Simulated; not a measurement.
Reactions of `NB(S)Cl`.

Gas-phase electronic energies from the program, PBE0-D4/def2-TZVP geometries. CCSD(T)/CBS is the MP2 limit (def2-TZVPP, def2-QZVPP) plus CCSD(T) − MP2 in def2-TZVPP, frozen cores. Small cases extrapolate CCSD(T) itself. No spin–orbit coupling; open shells (•) take unrestricted orbitals. Spin–orbit coupling would lower the free atoms: a little for B, Cl, S. Bonds to Br, Ge are less sure, by a few kJ/mol each and by 10 to 20 or more in all where they break to atoms, as the def2 sets lack core-valence functions. Scalar relativity is left out up to krypton. Each species was taken in one conformer, which may not be the lowest.

**Question.** Order these by ΔE at CCSD(T)/CBS, lowest first. (An estimate is asked.)
A. `NB(S)Cl` + `OC=S` → `NB(Cl)OC=S` + H₂S
B. `NB(S)Cl` + H₂ → `SBCl` + NH₃
C. `NB(S)Cl` → B• + Cl• + 3 H• + N• + S•
D. `NB(S)Cl` + CH₃OH → `COB(N)S` + HCl
E. `NB(S)Cl` + silanol → `[SiH3]OB(S)Cl` + NH₃
F. `NB(S)Cl` + `[OH][GeH3]` → `NB(Cl)[O][GeH3]` + H₂S
G. `NB(S)Cl` + HBr → `SB(Cl)Br` + NH₃
H. `NB(S)Cl` + H–F → `NB(F)Cl` + H₂S

**Answer.** H (-70.4 kJ/mol), F (-60.4 kJ/mol), A (-46.6 kJ/mol), D (-27.8 kJ/mol), E (-16.0 kJ/mol), G (+36.1 kJ/mol), B (+84.9 kJ/mol), C (+2495.6 kJ/mol).

Largest T1 diagnostic: 0.018, for `OC=S`.

Extrapolated directly: `NB(S)Cl` → B• + Cl• + 3 H• + N• + S•; `NB(S)Cl` + H₂ → `SBCl` + NH₃.

Wall times of runs on species here (2 to 11 atoms): PBE0-D4/def2-TZVPP single point (18 runs), 0.05 to 4.3 s each; PBE0-D4/def2-TZVP vibrational analysis (18 runs), 0.15 s to 2.3 min each. They ran on 2 to 4 threads of various AMD EPYC, Arm Neoverse and Intel Xeon processors (where recorded). Some hosts were shared with other jobs. The program was a development build.
